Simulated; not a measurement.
## Energy profile

The step: SiH₃F ([F][SiH3]) + CH₄O ([CH3][OH]) → CH₆OSi ([CH3][O][SiH3]) + HF; bonds formed: Si1–O7, F2–H6; bonds broken: Si1–F2, H6–O7 (atoms numbered as in the saddle structure below).

Si1  (-0.359, 1.079, -0.672)
F2  (-1.390, -0.368, -1.553)
H3  (0.538, 1.018, -1.849)
H4  (-1.592, 1.889, -0.733)
H5  (0.489, 1.824, 0.328)
H6  (-0.951, -0.843, -0.470)
O7  (-0.428, -0.381, 0.383)
C8  (0.711, -0.952, 1.016)
H9  (0.367, -1.687, 1.743)
H10  (1.364, -1.427, 0.282)
H11  (1.251, -0.153, 1.524)
(Å)

Electronic energies by CCSD(T) at an estimated basis limit (MP2 extrapolated from triple and quadruple zeta, plus CCSD(T) − MP2 in triple zeta), on PBE0-D4/def2-TZVP structures; CH₇FOSi, closed shell; no counterpoise correction. Computed with an electronic-structure code (basis: def2-TZVPP and def2-QZVPP); correlated methods freeze the cores. Extrapolation: Hartree–Fock as exp(−7.88 √X), correlation as X^−2.97.

(1) Give the profile in eV, counted from the separated reactants. (An estimate is asked for; the value comes from the calculation.)

T1 diagnostic: at most 0.012.

Results:

(1) By the calculation:
```
                                                                                                                               point      eV
separated: SiH₃F (linked as [F][SiH3]; Si1, F2, H3, H4, H5; singlet) + CH₄O (linked as [CH3][OH]; H6, O7, C8, H9, H10, H11; singlet)   0.000
                                                                                                                     start structure  -0.166
                                                                                                                              saddle   1.038
                                                                                                                       end structure   0.016
                 separated: CH₆OSi (linked as [CH3][O][SiH3]; Si1, H3, H4, H5, O7, C8, H9, H10, H11; singlet) + HF (F2, H6; singlet)   0.404
```

The step is the kind of ligand exchange by which a precursor binds to a hydroxyl group, or is hydrolysed, in atomic layer deposition of oxides.

For scale, one of the runs: CCSD(T)/def2-TZVPP, 233 basis functions (an equivalent command: `dft run in.yaml --threads 4`). Hardware: 4 CPU threads, shared host. Wall time 52 s; peak host memory 4.3 GiB.
